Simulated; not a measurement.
The astatine anion At-, [Rn], held by a Watson sphere: a shell of charge +1 at radius R that stands for the Madelung well of a crystal (potential energy -1/R inside, -1/r outside, in hartree with lengths in bohr). Calculated with a radial shooting solver on a logarithmic mesh with Libxc functionals: scalar-relativistic Kohn-Sham, PBE, spin-unpolarised, spherical densities, point nucleus. Response by self-consistent Sternheimer equations with the Hartree and adiabatic LDA kernel, the relativistic mass of each level held fixed and spin-orbit coupling left out. The sphere does not respond.

R (bohr),e(5d) (eV),e(6s) (eV),e(6p) (eV),<r> 6p (bohr),sum of <r^2> (bohr^2),X-ray form factor at sin(theta)/lambda = 0.3 1/angstrom,alpha (bohr^3)
3.77,-38.160,-18.309,-6.193,2.757,89.68,63.683,58.20
4.41,-37.658,-17.720,-5.611,2.800,91.69,63.694,66.40
5.02,-37.206,-17.226,-5.107,2.828,93.08,63.698,73.55
5.88,-36.637,-16.629,-4.496,2.851,94.39,63.700,82.07
6.26,-36.413,-16.399,-4.261,2.858,94.79,63.701,85.22
6.27,-36.407,-16.393,-4.255,2.858,94.80,63.701,85.29
6.43,-36.318,-16.302,-4.163,2.860,94.95,63.701,86.50

Timing: 7 timed runs behind this took 0.28 to 0.29 s of wall time each (median 0.29 s), on one thread (processor not recorded).
